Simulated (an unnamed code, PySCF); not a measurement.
C2H10As2BN (SMILES CN(C)B([AsH2])[AsH2]), singlet, at a GFN2-xTB geometry. Base run: CASSCF(2,4)/STO-3G in PySCF.

Input for PySCF:
```python
from pyscf import gto, scf, mcscf
import numpy

mol = gto.Mole()
mol.atom = '''
    B    -0.212125    0.137891   -0.004657
    As    1.151655    0.167622   -1.523116
    H     2.311663   -0.129878   -0.601535
    H     1.454618    1.647164   -1.394970
    As    0.242687   -1.142847    1.535253
    H    -1.176870   -1.610834    1.806657
    H     0.068709   -0.095809    2.618007
    N    -1.364044    0.901884   -0.074459
    C    -1.720736    1.749790   -1.195141
    C    -2.384896    0.985306    0.950359
    H    -2.712281    1.478455   -1.570503
    H    -1.750035    2.800505   -0.887816
    H    -1.000426    1.643338   -2.007037
    H    -2.530625    2.026933    1.252510
    H    -3.339062    0.603920    0.572343
    H    -2.096249    0.405388    1.825001
'''
mol.basis = 'sto-3g'
mol.charge = 0
mol.spin = 0
mol.verbose = 3
mol.build()

mf = scf.RHF(mol)
mf.kernel()
mc = mcscf.CASSCF(mf, 4, 2)
mc.fix_spin_(ss=0.0)
mc.kernel()
occ = numpy.linalg.eigvalsh(mc.fcisolver.make_rdm1(mc.ci, mc.ncas, mc.nelecas))[::-1]
ss = mc.fcisolver.spin_square(mc.ci, mc.ncas, mc.nelecas)[0]
print('natural occupations', occ.round(4), ' <S^2>', round(ss, 4))
```

Programs used: unnamed code, PySCF; a row that names a program was run with it.

The base run was repeated with changes; each row names its change, and settings that it needs were set with it.

```tsv
change	ΔE vs base (mEh)	natural occupations	<S^2> of the state
base	0.000	1.97 0.03 0.00 0.00	0.00
correction = SC-NEVPT2	[?]	1.97 0.03 0.00 0.00	0.00
state_average = 2 states	13.712	-	-
solver = newton	4.392	1.98 0.02 0.00 0.00	0.00
start = MP2 natural orbitals	4.750	1.97 0.02 0.00 0.00	0.00
active space = 6 electrons, 8 orbitals	[?]	[?]	0.00
code = unnamed; correction = SC-NEVPT2, all electrons	[?]	-	-
code = unnamed	-0.450	-	-
active space = 4 electrons, 5 orbitals	-13.044	1.98 1.97 0.03 0.02 0.00	0.00
fix_spin_ = off	0.000	1.97 0.03 0.00 0.00	0.00
active space = 6 electrons, 4 orbitals	3.920	2.00 2.00 1.97 0.03	0.00
```

### Question
Complete the blanks.

### Answer

- correction = SC-NEVPT2, ΔE vs base (mEh): -253.5
- active space = 6 electrons, 8 orbitals, ΔE vs base (mEh): -32.255
- active space = 6 electrons, 8 orbitals, natural occupations: 1.98 1.97 1.97 0.03 0.02 0.02 0.00 0.00
- code = unnamed; correction = SC-NEVPT2, all electrons, ΔE vs base (mEh): -254.8

Active orbitals are taken around the Fermi level unless the row says otherwise; CASSCF can end in different local minima, and two programs can end on different orbitals. State-averaged rows give the lowest state.

The unnamed code warned in this series: other orbitals give a lower active-space energy.
